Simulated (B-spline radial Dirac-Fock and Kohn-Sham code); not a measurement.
X-ray scattering factor of Cs

System: the Cs atom, configuration [Xe] 5d1 (not the ground configuration).

Method: relativistic Hartree-Fock (Dirac-Fock) wave functions, averaged over the configuration. Computed with a radial atomic solver. f₀ is the Fourier transform of the spherical electron density, S the Waller-Hartree incoherent function, and s = sin θ/λ. The electron scattering factor follows from the Mott-Bethe formula f_e = 0.023934 Å⁻¹·(Z − f₀)/s².

```csv
s (Å⁻¹),f₀,S,f_e (Å)
0,55.000,0.000,–
0.05,53.375,1.871,15.560
0.1,50.641,4.262,10.433
0.15,47.324,6.934,8.166
0.2,43.877,9.520,6.655
0.25,40.692,11.944,5.479
0.3,37.890,14.135,4.550
0.35,35.436,16.037,3.822
0.4,33.244,17.681,3.254
0.45,31.242,19.149,2.808
0.5,29.387,20.516,2.452
0.6,26.074,23.093,1.923
0.7,23.301,25.519,1.548
0.8,21.070,27.784,1.269
0.9,19.308,29.854,1.055
1,17.899,31.701,0.888
1.1,16.722,33.315,0.757
1.2,15.677,34.714,0.654
1.4,13.761,37.012,0.504
1.6,11.955,38.872,0.402
1.8,10.301,40.463,0.330
2,8.881,41.858,0.276
2.5,6.501,44.677,0.186
3,5.332,46.777,0.132
3.5,4.652,48.375,0.098
4,4.087,49.617,0.076
5,3.041,51.340,0.050
6,2.236,52.376,0.035
```

f₀ starts at the number of electrons, 55, and has fallen to half at s ≈ 0.56 Å⁻¹. The sum of ⟨r²⟩ over the electrons is 124.1 bohr². It fixes the forward electron scattering factor, f_e(0) = (a₀/3)Σ⟨r²⟩ = 21.899 Å.
